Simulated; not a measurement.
Reactions of CH₆AlIn (`[AlH2][CH2][InH2]`).

Isolated molecules relaxed with PBE0-D4/def2-TZVP; ΔE leaves out vibrations. CBS: MP2 limit from def2 TZ/QZ plus the TZ coupled-cluster correction, frozen cores. This one scheme is used for every species. Double bonds are as drawn, so ΔE can hold a change between cis and trans. DFT in def2-TZVPP. B3LYP here is the variant with VWN-RPA as its local correlation; programs differ in this. def2 core potentials past Kr. For Ga, I, In, Se outer-core shells are correlated without core-valence functions, which leaves a few kJ/mol of doubt a bond. Scalar relativity is left out up to krypton. Each species was taken in one conformer, which may not be the lowest.

```json
{"reaction": "`[AlH2][CH2][InH2]` + `C/N=C\\[Se]C` → `C/N=C\\[Se][AlH2]` + `C[CH2][InH2]`", "B3LYP-D4 (kJ/mol)": "-77", "PBE0-D4 (kJ/mol)": "-78", "ωB97M-V (kJ/mol)": "-74", "r2SCAN-D4 (kJ/mol)": "-73"}
{"reaction": "`[AlH2][CH2][InH2]` + `C[NH][AlH2]` → `C[N]([AlH2])[AlH2]` + `[CH3][InH2]`", "B3LYP-D4 (kJ/mol)": "-64", "PBE0-D4 (kJ/mol)": "-58", "ωB97M-V (kJ/mol)": "-63", "r2SCAN-D4 (kJ/mol)": "-61"}
{"reaction": "`[AlH2][CH2][InH2]` + `C[SiH2]N[SiH2]O` → `O[SiH2]N[SiH2][AlH2]` + `C[CH2][InH2]`", "B3LYP-D4 (kJ/mol)": "89", "PBE0-D4 (kJ/mol)": "83", "ωB97M-V (kJ/mol)": "100", "r2SCAN-D4 (kJ/mol)": "96"}
{"reaction": "`[AlH2][CH2][InH2]` + H₂ → `[CH3][InH2]` + `[AlH3]`", "B3LYP-D4 (kJ/mol)": "3", "PBE0-D4 (kJ/mol)": "6", "ωB97M-V (kJ/mol)": "4", "r2SCAN-D4 (kJ/mol)": "12"}
{"reaction": "`[AlH2][CH2][InH2]` + `[SiH3]N[SiH3]` → `[SiH3][N]([SiH3])[InH2]` + `[CH3][AlH2]`", "B3LYP-D4 (kJ/mol)": "-40", "PBE0-D4 (kJ/mol)": "-35", "ωB97M-V (kJ/mol)": "-38", "r2SCAN-D4 (kJ/mol)": "-39"}
{"reaction": "`[AlH2][CH2][InH2]` + `[AlH2][SH]` → `[AlH2][S][AlH2]` + `[CH3][InH2]`", "B3LYP-D4 (kJ/mol)": "-101", "PBE0-D4 (kJ/mol)": "-103", "ωB97M-V (kJ/mol)": "-101", "r2SCAN-D4 (kJ/mol)": "-102"}
{"reaction": "`[AlH2][CH2][InH2]` + `CCI` → `[AlH2][CH2]CI` + `[CH3][InH2]`", "B3LYP-D4 (kJ/mol)": "29", "PBE0-D4 (kJ/mol)": "31", "ωB97M-V (kJ/mol)": "31", "r2SCAN-D4 (kJ/mol)": "32"}
{"reaction": "`[AlH2][CH2][InH2]` + CH₃OH → `CO[CH2][AlH2]` + `[InH3]`", "B3LYP-D4 (kJ/mol)": "94", "PBE0-D4 (kJ/mol)": "101", "ωB97M-V (kJ/mol)": "97", "r2SCAN-D4 (kJ/mol)": "102"}
{"reaction": "`[AlH2][CH2][InH2]` + `FC=[Se]` → `F[C](=[Se])[InH2]` + `[CH3][AlH2]`", "B3LYP-D4 (kJ/mol)": "-6", "PBE0-D4 (kJ/mol)": "-6", "ωB97M-V (kJ/mol)": "-6", "r2SCAN-D4 (kJ/mol)": "-11"}
{"reaction": "`[AlH2][CH2][InH2]` + `[GaH3]` → `[AlH2][CH2][GaH2]` + `[InH3]`", "B3LYP-D4 (kJ/mol)": "-12", "PBE0-D4 (kJ/mol)": "-13", "ωB97M-V (kJ/mol)": "-12", "r2SCAN-D4 (kJ/mol)": "-13"}
```

Question: Give the CCSD(T)/CBS values in the same order. (Estimate.)

Answer: the program gave: -75, -60, 95, 11, -43, -99, 36, 114, -5, -10 kJ/mol.

Largest T1 diagnostic: 0.018, for `F[C](=[Se])[InH2]`.

Wall times of runs on species here (2 to 14 atoms): PBE0-D4/def2-TZVPP single point (25 runs), 0.05 to 7 s each on 2 to 4 threads, plus one NVIDIA H100 GPU for one of the runs; B3LYP-D4/def2-TZVPP single point (25 runs), 0.1 to 9 s each on 2 to 4 threads, plus one NVIDIA H100 GPU for one of the runs; B97M-V/def2-TZVPP single point (20 runs), 0.15 to 16 s each on 2 to 4 threads; wB97M-V/def2-TZVPP single point (25 runs), 0.15 to 18 s each on 2 to 4 threads, plus one NVIDIA H100 GPU for one of the runs; PBE0-D4/def2-TZVP relaxation (25 runs), 0.15 to 85 s each on 2 to 4 threads, plus one NVIDIA H100 GPU for one of the runs; PBE0-D4/def2-TZVP vibrational analysis (20 runs), 0.15 s to 3.5 min each on 2 to 4 threads. They ran on various AMD EPYC, Arm Neoverse and Intel Xeon processors (where recorded). Some hosts and some GPUs were shared, and the program was a development build.
